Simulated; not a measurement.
Ni+, configuration [Ar] 3d9.

Method: scalar-relativistic Kohn-Sham, PBE, spin-polarised, spherical densities, finite nucleus; open shells are filled with parallel spins first; Fermi nuclear charge, rms radius 3.7757 fm; computed with a radial shooting solver on a logarithmic mesh with Libxc functionals.

Energy parts (hartree):
part                       energy
total                 -1520.30754
kinetic                1541.39538
electron-nucleus      -3645.43414
Hartree                 647.04776
exchange-correlation    -63.31655

Orbitals (lengths in bohr, moments of r in powers of bohr; r(max) is where P^2 peaks; r(90%) holds 90 % of the orbital's charge):
orbital  occ.  eigenvalue (hartree)   r(max)  r(90%)      <r>
1s up       1             -301.9134  0.03540  0.0966  0.05409
1s down     1             -301.9135  0.03540  0.0966  0.05409
2s up       1             -36.18258   0.2045   0.379   0.2449
2s down     1             -36.16360   0.2045   0.379   0.2449
2p up       3             -31.14328   0.1648   0.352   0.2153
2p down     3             -31.12902   0.1648   0.352   0.2152
3s up       1              -4.21997   0.6404    1.12   0.7435
3s down     1              -4.18068   0.6406    1.12   0.7442
3p up       3              -2.76786   0.6486    1.21   0.7848
3p down     3              -2.72935   0.6490    1.22   0.7860
3d up       5              -0.49245   0.6381    1.91    1.063
3d down     4              -0.45856   0.6403    1.96    1.085
4s up       0              -0.42823    2.196    4.02    2.660
4s down     0              -0.41882    2.218    4.07    2.690
4p up       0              -0.24009    2.861    5.35    3.497
4p down     0              -0.23495    2.903    5.43    3.552

The highest occupied level is 3d down at -12.478 eV. Spin moment in Bohr magnetons: 1. For comparison, the ionisation energy in NIST's Atomic Spectra Database is 18.169 eV (measured). In exact Kohn-Sham theory the highest level is minus the ionisation energy, but local and semilocal functionals leave it too shallow, through self-interaction and a potential that decays too fast; potentials with the right tail come closer. The density falls to 0.001 e/bohr^3 at r = 3.38 bohr.

The run behind this took 0.25 s of wall time on one thread (processor not recorded).
